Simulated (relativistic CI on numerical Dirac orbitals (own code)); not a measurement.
**Line list: Electric-dipole lines, Ts12+**

These numbers are calculated, not measured: Dirac-Coulomb-Breit CI, KLI orbitals optimised for each configuration, a model potential for QED, unscaled Slater integrals (own radial code, finite nucleus).

Configurations in the expansion (outside the closed core [Xe] 4f14 5d10 5f14): 6s²6p⁶6d⁵, 6s²6p⁶6d⁴7s, 6s²6p⁶6d⁴6f, 6s²6p⁵6d⁶, 6s²6p⁶6d⁴7p, 6s²6p⁶6d³7s7p, 6s²6p⁶6d³6f7s, 6s²6p⁶6d⁴8s, 6s6p⁶6d⁶, 6s²6p⁶6d³7s², 6s²6p⁶6d²6f7s², 6s²6p⁶6d²7s²7p, 6s²6p⁶6d²7s²8s, 6p⁶6d⁷, 6p⁵6d⁸. Double excitations out of closed p, d and f shells are left out; levels of such configurations are missing from the list, as are those of other unlisted configurations, and high levels can miss mixing partners.

```csv
λ vac (Å),Lower,Upper,A (s⁻¹),log gf,S velocity/length
191.76,6s²6p⁶6d⁵ ⁴P5/2 [1],6s²6p⁶6d⁴6f ⁴F°7/2 [159],2.37e+10,0.02,0.70
201.16,6s²6p⁶6d⁵ ⁶S5/2 [2],6s²6p⁶6d⁴7p ⁶P°3/2 [174],4.86e+10,0.07,0.82
201.55,6s²6p⁶6d⁵ ⁴G7/2 [3],6s²6p⁶6d⁴7p ⁴F°5/2 [189],4.21e+10,0.19,0.81
202.16,6s²6p⁶6d⁵ ²H11/2 [5],6s²6p⁶6d⁴7p ²G°9/2 [194],5.99e+10,0.56,0.83
203.29,6s²6p⁶6d⁵ ⁴P5/2 [1],6s²6p⁶6d⁴7p ²D°3/2 [143],4.70e+10,0.07,0.83
203.43,6s²6p⁶6d⁵ ²H11/2 [5],6s²6p⁶6d⁴7p ⁴G°11/2 [187],1.47e+10,0.04,0.81
203.59,6s²6p⁶6d⁵ ⁴G9/2 [6],6s²6p⁶6d⁴7p ²F°7/2 [195],4.61e+10,0.36,0.82
250.77,6s²6p⁶6d⁵ ⁴G9/2 [6],6s²6p⁶6d⁴7p ²G°9/2 [132],9.52e+09,-0.05,0.59
256.57,6s²6p⁶6d⁵ ⁴G7/2 [3],6s²6p⁶6d⁴7p ²F°7/2 [127],9.84e+09,-0.11,0.59
257.54,6s²6p⁶6d⁵ ⁶S5/2 [2],6s²6p⁶6d⁴7p ⁴G°5/2 [114],1.80e+10,0.03,0.59
258.41,6s²6p⁶6d⁵ ⁴P5/2 [1],6s²6p⁶6d⁴7p ²D°5/2 [96],2.50e+10,0.18,0.59
258.49,6s²6p⁶6d⁵ ⁶S5/2 [2],6s²6p⁶6d⁴7p ⁴H°7/2 [113],1.16e+10,-0.03,0.59
260.83,6s²6p⁶6d⁵ ⁴P5/2 [1],6s²6p⁶6d⁴7p ²F°7/2 [94],1.94e+10,0.20,0.59
260.84,6s²6p⁶6d⁵ ⁴G7/2 [3],6s²6p⁶6d⁴7p ²G°9/2 [124],7.89e+09,-0.09,0.59
260.88,6s²6p⁶6d⁵ ²I13/2 [18],6s²6p⁶6d⁴7p ²H°11/2 [154],2.06e+10,0.40,0.60
261.55,6s²6p⁶6d⁵ ²H11/2 [5],6s²6p⁶6d⁴7p ²H°11/2 [125],2.33e+10,0.46,0.59
264.87,6s²6p⁶6d⁵ ⁴G9/2 [6],6s²6p⁶6d⁴7p ²H°11/2 [125],7.91e+09,0.00,0.59
265.81,6s²6p⁶6d⁵ ⁴P5/2 [1],6s²6p⁶6d⁴7p ⁴P°3/2 [92],1.59e+10,-0.17,0.60
265.92,6s²6p⁶6d⁵ ²I13/2 [18],6s²6p⁶6d⁴7p ²K°13/2 [150],1.23e+10,0.26,0.61
308.89,6s²6p⁶6d⁴7s ⁴F9/2 [41],6s²6p⁶6d⁴7p ⁴G°11/2 [187],3.12e+10,0.73,0.75
```

Terms are leading LS components. Brackets give the number of a level in order of energy, since labels repeat. The list gives strong lines, with weight on those to low levels, among the lowest 200 of 1774 levels, so that lines to higher ones, which can be the strongest, are missing. Levels whose partners in the same complex of configurations lie outside the list can be far off, and so can their lines. Rates are taken at the computed energies, electric ones in the length gauge. A velocity-to-length ratio far from 1 marks an uncertain rate.

At this charge energies of transitions that change n are usually good to better than 1 %, and those within a shell (Δn = 0) to a few per cent. Terms inside the open d or f shell come out 10 to 20 % too wide with unscaled integrals. Levels and lines within the n = 5 or 6 shells can be off by up to 10 % or somewhat more, and those that change n by about 2 %, since core polarisation is missing.

LS names give the leading component of a level, which can be under half, so a name can repeat, a term be missing and a line seem to break the LS rules.

Run time: the calculation behind this needed 1.8 s (wall time) on one thread of Intel Xeon 6975P-C (Granite Rapids). The host was shared, so the time is rough.
